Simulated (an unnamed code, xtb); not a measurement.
Ranking isomers of C2BF−

4 gas-phase structures of C2BF−, found in a search over its isomers (lower ones may exist). Each was relaxed with GFN2-xTB:

A. the doublet with the links of `[C]=[B-]=[C]F`
B. the doublet with the links of `[C-]#C[B]F`
C. a doublet given by its coordinates
D. a doublet given by its coordinates

C (Å):

```json
{"atom": "C", "x (Å)": "0.9850", "y (Å)": "-0.2286", "z (Å)": "-0.2133"}
{"atom": "C", "x (Å)": "-0.4017", "y (Å)": "-0.2083", "z (Å)": "0.1144"}
{"atom": "B", "x (Å)": "0.4592", "y (Å)": "1.0096", "z (Å)": "0.4104"}
{"atom": "F", "x (Å)": "0.6103", "y (Å)": "2.3197", "z (Å)": "0.9088"}
```

Close contacts (Å): C1–C2 1.43, C1–B3 1.48, C2–B3 1.52, B3–F4 1.41.

D (Å):

```xyz
4

C     0.6341    0.1716   -0.0089
C    -0.6651    0.3426    0.0373
B     1.9947   -0.0048   -0.0895
F    -1.3349    0.6635   -1.4317
```

Close contacts (Å): C1–C2 1.31, C1–B3 1.37, C2–F4 1.65.

Problem. Estimate their order in r2SCAN-D4/def2-SVPD energy at these geometries, lowest first.

Solution. Calculated order at r2SCAN-D4/def2-SVPD: B (0.0), C (0.9), D (323.1), A (422.2) kJ/mol. Less than 1 kcal/mol parts B and C, so the order within that pair means little.

Energies above the lowest of each column, in kJ/mol; the last columns are at PBE0-D3(BJ)/def2-SVPD geometries and were run for some of them only (a dash: not run or not comparable):

```csv
structure,GFN2-xTB,HF/STO-3G,r2SCAN-D4/def2-SVPD,PBE0-D3(BJ)/def2-SVPD,CCSD(T)/def2-SVPD
B,0.0,0.0,0.0,13.6,0.0
C,93.1,49.9,0.9,0.0,3.1
D,231.8,413.0,323.1,–,–
A,316.6,319.4,422.2,–,–
```

CCSD(T)/def2-SVPD has B and C within 1 kcal/mol of each other at the bottom, and every level picks one of them. Some further structures that were screened fall inside this span and aren't listed. Frequencies (PBE0-D3(BJ)/def2-SVPD) were run for B, C alone. Open shells are spin-unrestricted, some with notable spin contamination.

Over these structures GFN2-xTB departs from r2SCAN-D4/def2-SVPD by 72.3 kJ/mol on average once a common shift is removed. The r2SCAN-D4/def2-SVPD energy: about 6.8 s on a shared host (unnamed code, xtb 6.7.1).
